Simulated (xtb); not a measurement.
xtb input (GFN2-xTB):

```bash
xtb mol.xyz --gfn 2 --ohess tight --chrg 0 --uhf 1
```
mol.xyz:
```
17

C     -2.38299149    -0.57061117    -0.24417520
C     -1.22466186     0.07633432     0.42232027
C      0.07935923    -0.14492150    -0.37867522
C      1.29879952     0.56814885     0.26671498
C      2.50751588     0.41882347    -0.57389977
O      1.54131041    -0.04733554     1.57041610
H     -2.21695569    -1.70451929    -0.37576279
H     -3.31752003    -0.45725615     0.36150468
H     -2.57826703    -0.13852503    -1.20589465
H     -1.11661229    -0.39753240     1.39610541
H     -1.43815927     1.11643580     0.55479304
H     -0.07276969     0.33976906    -1.36287332
H      0.25321445    -1.18571468    -0.52056838
H      1.04419909     1.58424799     0.51123119
H      2.36839362     0.89317172    -1.52095402
H      2.82540605    -0.61736649    -0.74477462
H      2.31382467     0.35925602     1.94777877
```

Output:

```
-----------------------------------------------------------
     |                   =====================                   |
     |                           x T B                           |
     |                   =====================                   |
     |                         S. Grimme                         |
     |          Mulliken Center for Theoretical Chemistry        |
     |                    University of Bonn                     |
      -----------------------------------------------------------

   xtb is free software: you can redistribute it and/or modify it under
   the terms of the GNU Lesser General Public License as published by
   the Free Software Foundation, either version 3 of the License, or
   (at your option) any later version.

   xtb is distributed in the hope that it will be useful,
   but WITHOUT ANY WARRANTY; without even the implied warranty of
   MERCHANTABILITY or FITNESS FOR A PARTICULAR PURPOSE.  See the
   GNU Lesser General Public License for more details.

   Cite this work as:
   * C. Bannwarth, E. Caldeweyher, S. Ehlert, A. Hansen, P. Pracht,
     J. Seibert, S. Spicher, S. Grimme, WIREs Comput. Mol. Sci., 2020, 11,
     e01493. DOI: 10.1002/wcms.1493

   for GFN2-xTB:
   * C. Bannwarth, S. Ehlert and S. Grimme., J. Chem. Theory Comput., 2019,
     15, 1652-1671. DOI: 10.1021/acs.jctc.8b01176
   for GFN1-xTB:
   * S. Grimme, C. Bannwarth, P. Shushkov, J. Chem. Theory Comput., 2017,
     13, 1989-2009. DOI: 10.1021/acs.jctc.7b00118
   for GFN0-xTB:
   * P. Pracht, E. Caldeweyher, S. Ehlert, S. Grimme, ChemRxiv, 2019, preprint.
     DOI: 10.26434/chemrxiv.8326202.v1
   for GFN-FF:
   * S. Spicher and S. Grimme, Angew. Chem. Int. Ed., 2020, 59, 15665-15673.
     DOI: 10.1002/anie.202004239

   for ALPB and GBSA implicit solvation:
   * S. Ehlert, M. Stahn, S. Spicher, S. Grimme, J. Chem. Theory Comput.,
     2021, 17, 4250-4261. DOI: 10.1021/acs.jctc.1c00471

   for ddCOSMO and CPCM-X implicit solvation:
   * M. Stahn, S. Ehlert, S. Grimme, J. Phys. Chem. A,
     2023, XX, XXXX-XXXX. DOI: 10.1021/acs.jpca.3c04382

   for DFT-D4:
   * E. Caldeweyher, C. Bannwarth and S. Grimme, J. Chem. Phys., 2017,
     147, 034112. DOI: 10.1063/1.4993215
   * E. Caldeweyher, S. Ehlert, A. Hansen, H. Neugebauer, S. Spicher,
     C. Bannwarth and S. Grimme, J. Chem. Phys., 2019, 150, 154122.
     DOI: 10.1063/1.5090222
   * E. Caldeweyher, J.-M. Mewes, S. Ehlert and S. Grimme, Phys. Chem. Chem. Phys.
     2020, 22, 8499-8512. DOI: 10.1039/D0CP00502A

   for sTDA-xTB:
   * S. Grimme and C. Bannwarth, J. Chem. Phys., 2016, 145, 054103.
     DOI: 10.1063/1.4959605

   in the mass-spec context:
   * V. Asgeirsson, C. Bauer and S. Grimme, Chem. Sci., 2017, 8, 4879.
[...]

           -------------------------------------------------
          |               Frequency Printout                |
           -------------------------------------------------
 projected vibrational frequencies (cm⁻¹)
eigval :       -0.00    -0.00    -0.00     0.00     0.00     0.00
eigval :       84.86    94.68   139.90   164.80   186.94   231.96
eigval :      322.03   349.06   444.70   475.50   517.70   782.22
eigval :      869.99   890.62   931.54   974.52  1027.38  1083.74
eigval :     1109.08  1120.93  1156.29  1215.37  1238.73  1258.51
eigval :     1274.49  1294.85  1300.32  1350.66  1391.85  1413.54
eigval :     1466.00  1492.92  1503.09  1505.98  2733.14  2969.73
eigval :     2983.54  2994.83  3006.50  3029.03  3034.74  3039.02
eigval :     3133.41  3183.97  3559.21
 reduced masses (amu)
   1:  9.19   2: 10.79   3:  9.81   4: 11.87   5: 11.20   6: 11.60   7:  7.24   8:  8.52
   9:  2.69  10:  4.66  11:  5.86  12:  2.15  13:  9.92  14:  7.59  15:  6.47  16:  9.30
  17:  8.22  18:  2.40  19:  7.60  20:  3.97  21:  6.51  22:  6.95  23:  6.85  24:  8.66
  25:  6.74  26:  7.66  27:  7.68  28:  4.17  29:  3.16  30:  4.28  31:  2.18  32:  3.39
  33:  4.66  34:  4.81  35:  3.28  36:  3.16  37:  1.99  38:  1.88  39:  1.54  40:  1.61
  41:  1.69  42:  1.81  43:  1.78  44:  1.67  45:  1.68  46:  1.88  47:  1.94  48:  1.34
  49:  1.46  50:  2.13  51:  1.87
 IR intensities (km·mol⁻¹)
   1:  0.41   2:  0.06   3:  0.05   4:  0.09   5:  0.16   6:  0.01   7:  0.32   8:  5.33
   9:123.56  10:  2.78  11:  8.00  12:  0.07  13:  2.93  14:  2.94  15: 22.90  16: 11.98
  17: 29.10  18:  5.19  19: 12.72  20:  0.93  21:  5.78  22:  6.50  23: 76.18  24:  2.38
  25: 14.70  26:  6.97  27: 14.27  28:  8.59  29:  0.58  30: 61.11  31:  1.24  32:  4.17
  33: 30.89  34:  0.65  35:  1.75  36:  0.64  37:  0.35  38:  0.29  39:  2.81  40:  1.61
  41: 63.89  42: 21.71  43: 37.52  44: 34.82  45: 13.37  46: 66.35  47: 54.87  48: 31.32
  49: 14.45  50: 31.65  51: 11.56
 Raman intensities (Ä⁴*amu⁻¹)
   1:  0.00   2:  0.00   3:  0.00   4:  0.00   5:  0.00   6:  0.00   7:  0.00   8:  0.00
   9:  0.00  10:  0.00  11:  0.00  12:  0.00  13:  0.00  14:  0.00  15:  0.00  16:  0.00
  17:  0.00  18:  0.00  19:  0.00  20:  0.00  21:  0.00  22:  0.00  23:  0.00  24:  0.00
  25:  0.00  26:  0.00  27:  0.00  28:  0.00  29:  0.00  30:  0.00  31:  0.00  32:  0.00
  33:  0.00  34:  0.00  35:  0.00  36:  0.00  37:  0.00  38:  0.00  39:  0.00  40:  0.00
  41:  0.00  42:  0.00  43:  0.00  44:  0.00  45:  0.00  46:  0.00  47:  0.00  48:  0.00
  49:  0.00  50:  0.00  51:  0.00
 output can be read by thermo (or use thermo option).
 writing <g98.out> molden fake output.
 recommended (thermochemical) frequency scaling factor: 1.0
           -------------------------------------------------
          |             Thermodynamic Functions             |
           -------------------------------------------------

c1  symmetry found (for desy threshold:  0.10E+00) used in thermo

          ...................................................
          :                      SETUP                      :
          :.................................................:
          :  # frequencies                          45      :
          :  # imaginary freq.                       0      :
          :  linear?                             false      :
          :  only rotor calc.                    false      :
          :  symmetry                               c1      :
          :  rotational number                       1      :
          :  scaling factor                  1.0000000      :
          :  rotor cutoff                   50.0000000 cm⁻¹ :
          :  imag. cutoff                  -20.0000000 cm⁻¹ :
          :.................................................:
Note: The following floating-point exceptions are signalling: IEEE_UNDERFLOW_FLAG IEEE_DENORMAL
normal termination of xtb

    mode    ω/cm⁻¹     T·S(HO)/kcal·mol⁻¹    T·S(FR)/kcal·mol⁻¹   T·S(vib)
   ------------------------------------------------------------------------
       1     84.86    -1.12554 ( 89.25%)    -0.89956 ( 10.75%)    -1.10124
       2     94.68    -1.06172 ( 92.78%)    -0.86718 (  7.22%)    -1.04768
       3    139.90    -0.83639 ( 98.39%)    -0.75159 (  1.61%)    -0.83503
       4    164.80    -0.74358 ( 99.16%)    -0.70309 (  0.84%)    -0.74324
       5    186.94    -0.67322 ( 99.49%)    -0.66576 (  0.51%)    -0.67318
       6    231.96    -0.55568 ( 99.78%)    -0.60186 (  0.22%)    -0.55578
   ------------------------------------------------------------------------

   temp. (K)  partition function   enthalpy   heat capacity  entropy
                                   cal/mol     cal/K/mol   cal/K/mol   J/K/mol
 298.15  VIB   181.                 3701.093     23.920     22.611
         ROT  0.188E+06              888.752      2.981     27.112
         INT  0.340E+08             4589.845     26.901     49.723
         TR   0.787E+27             1481.254      4.968     39.290
         TOT                        6071.0990    31.8688    89.0132   372.4312

       T/K    H(0)-H(T)+PV         H(T)/Eh          T*S/Eh         G(T)/Eh
   ------------------------------------------------------------------------
    298.15    0.967491E-02    0.156234E+00    0.422930E-01    0.113941E+00
   ------------------------------------------------------------------------

         :::::::::::::::::::::::::::::::::::::::::::::::::::::
         ::                  THERMODYNAMIC                  ::
         :::::::::::::::::::::::::::::::::::::::::::::::::::::
         :: total free energy         -20.175562118093 Eh   ::
         ::.................................................::
         :: total energy              -20.289502729964 Eh   ::
         :: zero point energy           0.146558741833 Eh   ::
         :: G(RRHO) w/o ZPVE           -0.032618129962 Eh   ::
         :: G(RRHO) contrib.            0.113940611871 Eh   ::
         :::::::::::::::::::::::::::::::::::::::::::::::::::::

optimized geometry written to: xtbopt.xyz

           -------------------------------------------------
          | TOTAL ENERGY              -20.289502729964 Eh   |
          | TOTAL ENTHALPY            -20.133269075967 Eh   |
          | TOTAL FREE ENERGY         -20.175562118093 Eh   |
          | GRADIENT NORM               0.000136316399 Eh/α |
          | HOMO-LUMO GAP              10.048788171610 eV   |
           -------------------------------------------------

------------------------------------------------------------------------
------------------------------------------------------------------------
 total:
 SCF:
 ANC optimizer:
 analytical hessian:
```
